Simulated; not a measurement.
A set of 12 reactions (redistribution), with CCSD(T)/CBS values in kJ/mol:

| reaction | ΔE |
| --- | --- |
| `[CH3][In]([CH3])[OH]` + `N=C(N)[SiH2]Cl` → `[CH3][In]([OH])[Cl]` + `C[SiH2]C(=N)N` | -38.5 |
| `[CH3][Al]([SH])[Br]` + `[CH2]1[CH2][AlH]1` → `[SH][AlH][Br]` + `C[CH]1[CH2][AlH]1` | 53.2 |
| `O[SiH2]I` + `[OH][GeH2][SiH](O)F` → `O[SiH](F)[SiH2]I` + `[OH][GeH2][OH]` | 57.4 |
| `C=N[SiH2]F` + `O[SiH](Br)O[SiH3]` → `C=N[SiH](O)F` + `[SiH3]O[SiH2]Br` | 0.9 |
| `CCB(O)CC` + `C[O][Mg][OH]` → `CCB(O)O` + `C[CH2][Mg][O]C` | 6.0 |
| `[Cl][Sn][Cl]` + `C=C[Si](O)(Cl)O[SiH3]` → `[SiH3][O][Sn][Cl]` + `C=C[Si](O)(Cl)Cl` | 68.1 |
| `C[SiH](F)O[SiH2]O` + `[AlH2][SiH2]S` → `C[SiH](F)[SiH2]S` + `O[SiH2][O][AlH2]` | -15.8 |
| `[CH3][AlH][NH][SiH2]C` + `OC[S][GeH3]` → `[CH3][AlH][S][GeH3]` + `C[SiH2]NCO` | -20.9 |
| `B[SiH](F)Br` + `CN[AsH]N` → `CN[SiH](F)Br` + `B[AsH]N` | -139.0 |
| `[AlH2][SiH2][SiH2][SiH3]` + `[OH][GeH2][SiH2][SiH3]` → `[SiH3][SiH2][GeH2][SiH2][SiH3]` + `O[SiH2][AlH2]` | -62.8 |
| `O[Si](O)(F)[SeH]` + `OC(O)(O)O[SiH3]` → `O[Si](O)(O)[SeH]` + `OC(O)(F)O[SiH3]` | 38.3 |
| `N[SiH](Cl)O[SiH3]` + `B[SiH](C)[SiH3]` → `N[SiH]([SiH3])O[SiH3]` + `B[SiH](C)Cl` | 29.2 |

Program: an electronic-structure code. Geometries: PBE0-D4/def2-TZVP. ΔE: electronic, gas phase. CCSD(T)/CBS adds triple-zeta CCSD(T) − MP2 to the extrapolated MP2 energy (def2 sets, frozen cores). Functionals use def2-TZVPP. B3LYP here is the variant with VWN-RPA as its local correlation; programs differ in this. def2 core potentials past Kr. For As, Br, Ge, I, In, Mg, Se, Sn outer-core shells are correlated without core-valence functions, which leaves a few kJ/mol of doubt a bond. Scalar relativity is left out up to krypton. Each species was taken in one conformer, which may not be the lowest. Close contacts that the SMILES don't draw, and that count in the energies: Br···B 2.66 Å in `B[SiH](F)Br`; H···Al 2.01 Å in `[AlH2][SiH2][SiH2][SiH3]`.

Q: Give the mean, mean absolute and largest difference (level minus CCSD(T)/CBS, kJ/mol) for: ωB97X-V, ωB97M-V, B2PLYP, PBE, PBE0, B3LYP, MP2/def2-TZVPP, SCS-MP2/def2-TZVPP, CCSD/def2-TZVPP, CCSD(T)/def2-TZVPP, HF/def2-QZVPP, SCS-MP2/def2-QZVPP, MP2/CBS(def2), CCSD/CBS(def2). (Best estimate.)

A: The calculation gave: 
```tsv
level	mean	mean absolute	largest
ωB97X-V	-0.6	2.4	5.1
ωB97M-V	0.4	2.4	4.7
B2PLYP	-0.3	2.3	-4.5
PBE	1.2	6.4	21.7
PBE0	0.3	4.4	12.6
B3LYP	0.0	4.1	-9.4
MP2/def2-TZVPP	-0.2	1.7	4.9
SCS-MP2/def2-TZVPP	-0.7	1.6	-3.1
CCSD/def2-TZVPP	-0.7	1.6	3.7
CCSD(T)/def2-TZVPP	-0.3	1.7	-4.1
HF/def2-QZVPP	-4.0	9.7	22.6
SCS-MP2/def2-QZVPP	-0.4	1.9	5.3
MP2/CBS(def2)	0.0	2.9	6.5
CCSD/CBS(def2)	-0.4	1.9	-5.3
```

The largest T1 diagnostic in the set is 0.015, for `[SiH3][O][Sn][Cl]` (customary mark 0.02).

CCSD(T)/CBS is a level of theory with its own doubt, and the functionals carry their triple-zeta basis error, so these figures describe this set and don't rank the functionals.

Wall times of runs on species here (3 to 17 atoms): PBE0-D4/def2-TZVPP single point (48 runs), 0.8 to 14 s each on 2 to 8 threads, plus one NVIDIA H100 GPU for 6 of the runs; B97M-V/def2-TZVPP single point (37 runs), 2.3 to 29 s each on 2 to 8 threads, plus one NVIDIA H100 GPU for 3 of the runs; MP2/def2-QZVPP single point (47 runs), 2.6 to 48 s each on 2 to 8 threads, plus one NVIDIA H100 GPU for 7 of the runs; PBE0-D4/def2-TZVP vibrational analysis (35 runs), 18 s to 6.1 min each on 2 to 4 threads, plus one NVIDIA H100 GPU for 3 of the runs. They ran on various AMD EPYC, Arm Neoverse and Intel Xeon processors (where recorded). Some hosts and some GPUs were shared, so the times are rough. The program was a development build.
